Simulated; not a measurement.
Reaction (ligand exchange at the Si–N bond): `N[Si]1(O)CC1` + HBr → `O[Si]1(Br)CC1` + NH₃

Isolated molecules relaxed with PBE0-D4/def2-TZVP; ΔE leaves out vibrations. CCSD(T)/CBS is the MP2 limit (def2-TZVPP, def2-QZVPP) plus CCSD(T) − MP2 in def2-TZVPP, frozen cores. This one scheme is used for every species. Functionals use def2-TZVPP. For Br outer-core shells are correlated without core-valence functions, which leaves a few kJ/mol of doubt a bond. Scalar relativity is left out up to krypton. Each species was taken in one conformer, which may not be the lowest.

`N[Si]1(O)CC1`:

```xyz
12

N    -1.071    0.616   -1.433
Si   -0.392   -0.271   -0.145
O    -1.174   -1.699    0.048
C     0.373    0.403    1.357
C     1.380   -0.083    0.218
H    -2.033    0.913   -1.414
H    -0.494    1.254   -1.955
H    -1.354   -2.182   -0.762
H     0.387    1.473    1.546
H     0.412   -0.174    2.276
H     1.986    0.700   -0.228
H     1.978   -0.948    0.492
```

HBr:

Z-matrix (Å, degrees):
```
Br
H 1 1.420
```

`O[Si]1(Br)CC1`:

Z-matrix (Å, degrees):
```
Si
Br 1 2.210
C 1 1.816 2 118.7
O 1 1.630 2 111.2 3 151.7
C 1 1.807 2 120.7 3 -60.8
H 3 1.085 1 121.2 2 -3.3
H 3 1.086 1 120.3 2 147.2
H 4 0.959 1 117.8 2 -46.7
H 5 1.086 1 119.9 2 -150.5
H 5 1.085 1 121.1 2 -1.0
```

NH₃:

Cartesian coordinates in Å:
```
N -0.224 -0.168 -0.032
H -0.281 0.652 -0.624
H -0.133 0.160 0.922
H 0.638 -0.644 -0.266
```

```json
{"level": "ωB97X-V", "ΔE (kJ/mol)": "-38.2"}
{"level": "SCS-MP2/def2-TZVPP", "ΔE (kJ/mol)": "-39.1"}
{"level": "HF/def2-QZVPP", "ΔE (kJ/mol)": "-34.5"}
{"level": "HF/CBS(def2)", "ΔE (kJ/mol)": "-34.4"}
```

Q: What does CCSD(T)/CBS give? (An estimate is asked.)

A: the program gave: -41.9 kJ/mol. The listed levels differ from it by 3.7, 2.8, 7.4, 7.5 kJ/mol.

Largest T1 diagnostic among the species: 0.010.

CCSD(T)/CBS has its own doubt, a few kJ/mol and more with outer-core shells, so smaller differences from it don't rank the levels.

Wall times of runs on species here (2 to 12 atoms): PBE0-D4/def2-TZVPP single point (4 runs), 0.46 to 2.8 s each; PBE0-D4/def2-TZVP vibrational analysis (3 runs), 3.5 s to 1.8 min each; PBE0-D4/def2-TZVP relaxation (4 runs), 2.4 to 42 s each; CCSD(T)/def2-TZVPP single point (4 runs), 0.89 s to 3.1 min each. They ran on 2 to 4 threads of AMD EPYC 7R13 or Arm Neoverse V2 (where recorded). Some hosts were shared with other jobs. The program was a development build.
